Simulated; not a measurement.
Results of a calculation; reference values are marked as such.
All-electron atom: Pu II in [Rn] 5f6 7d1 (not the ground configuration). Level of theory: scalar-relativistic Kohn-Sham, BLYP, spin-polarised, spherical densities, point nucleus; open shells are filled with parallel spins first (spin-orbit coupling, left out, can overturn this in heavy ions) (a radial shooting solver on a logarithmic mesh with Libxc functionals).

Normalised radial functions P(r) = r R(r), r in bohr:

r	6s up	5f up	5f down
0.001053	0.0743	0.0000	0.0000
0.001485	0.0904	0.0000	0.0000
0.002078	0.1071	0.0000	0.0000
0.002931	0.1229	0.0000	0.0000
0.004102	0.1332	0.0000	0.0000
0.005786	0.1323	0.0000	0.0000
0.008097	0.1114	0.0001	0.0001
0.01142	0.0603	0.0002	0.0002
0.01598	-0.0220	0.0007	0.0007
0.02254	-0.1244	0.0024	0.0023
0.03155	-0.1959	0.0073	0.0071
0.0445	-0.1638	0.0213	0.0207
0.06277	0.0191	0.0567	0.0552
0.08784	0.2395	0.1302	0.1267
0.1239	0.2304	0.2573	0.2503
0.1734	-0.1254	0.3987	0.3878
0.2446	-0.3917	0.4437	0.4312
0.3422	-0.0168	0.2467	0.2388
0.4827	0.5419	-0.2100	-0.2061
0.6755	0.2557	-0.6846	-0.6661
0.9529	-0.6569	-0.9063	-0.8778
1.333	-1.0182	-0.8066	-0.7867
1.881	-0.6471	-0.5443	-0.5515
2.632	-0.2124	-0.2952	-0.3254
3.713	-0.0318	-0.1209	-0.1573
5.237	-0.0017	-0.0326	-0.0558
7.328	0.0000	-0.0064	-0.0128
10.34	0.0000	-0.0005	-0.0015
14.46	0.0000	0.0000	-0.0001
20.4	0.0000	0.0000	0.0000

6s up: eigenvalue -59.371 eV, 5 radial nodes at r = 0.0148, 0.0611, 0.157, 0.345, 0.747 bohr, <r> = 1.41 bohr, 90 % of the charge inside 2.01 bohr. 5f up: eigenvalue -12.108 eV, 1 radial node at r = 0.419 bohr, <r> = 1.37 bohr, 90 % of the charge inside 2.24 bohr. 5f down (empty): eigenvalue -9.128 eV, 1 radial node at r = 0.418 bohr, <r> = 1.46 bohr, 90 % of the charge inside 2.45 bohr.

The run behind this took 0.61 s of wall time on one thread (processor not recorded).
